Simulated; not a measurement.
Fm I, configuration [Rn] 5f12 7s2 (the NIST ground configuration).

Calculated with a radial shooting solver on a logarithmic mesh with Libxc functionals: scalar-relativistic Kohn-Sham, PBE, spin-unpolarised, spherical densities, finite nucleus; Fermi nuclear charge, rms radius 5.89 fm (estimated from 0.836 A^(1/3) + 0.57 fm).

Energy parts (eV):
| part | energy |
|---|---|
| total | -944037.42 |
| kinetic | 1153403.82 |
| electron-nucleus | -2429820.97 |
| Hartree | 347356.81 |
| exchange-correlation | -14977.07 |

Orbitals (lengths in bohr, moments of r in powers of bohr; r(90%) holds 90 % of the orbital's charge):
| orbital | occ. | eigenvalue (eV) | r(90%) | <r^4> | <1/r> |
|---|---|---|---|---|---|
| 1s | 2 | -142559.3 | 0.0225 | 1.239e-07 | 143.7 |
| 2s | 2 | -27547.98 | 0.0790 | 0.00001623 | 33.95 |
| 2p | 6 | -22145.98 | 0.0789 | 0.00001624 | 26.91 |
| 3s | 2 | -7135.162 | 0.191 | 0.0005708 | 12.40 |
| 3p | 6 | -5663.592 | 0.204 | 0.0007308 | 10.45 |
| 3d | 10 | -4546.548 | 0.193 | 0.0005718 | 9.593 |
| 4s | 2 | -1901.617 | 0.399 | 0.01106 | 5.436 |
| 4p | 6 | -1422.555 | 0.439 | 0.01609 | 4.666 |
| 4d | 10 | -996.9337 | 0.464 | 0.01976 | 4.208 |
| 4f | 14 | -566.4916 | 0.467 | 0.02007 | 3.869 |
| 5s | 2 | -435.7697 | 0.798 | 0.1799 | 2.516 |
| 5p | 6 | -282.1796 | 0.913 | 0.3064 | 2.136 |
| 5d | 10 | -136.5509 | 1.08 | 0.5919 | 1.793 |
| 6s | 2 | -59.7928 | 1.79 | 4.480 | 1.060 |
| 6p | 6 | -24.9300 | 2.35 | 13.41 | 0.8028 |
| 5f | 12 | -5.0066 | 1.82 | 6.636 | 1.208 |
| 7s | 2 | -4.0361 | 5.75 | 471.1 | 0.3232 |

The highest occupied level is 7s at -4.036 eV. The density falls to 0.001 e/bohr^3 at r = 5.01 bohr. For comparison, the ionisation energy in NIST's Atomic Spectra Database is 6.5 eV (semi-empirical). In exact Kohn-Sham theory the highest level is minus the ionisation energy, but local and semilocal functionals leave it too shallow, through self-interaction and a potential that decays too fast; potentials with the right tail come closer.

Beside tabulated values, note that spin-unpolarised runs miss the spin-polarisation part of the exchange energy of open shells, and scalar-relativistic runs lack spin-orbit coupling.

The calculation behind this took 0.19 s of wall time on one thread (processor not recorded).
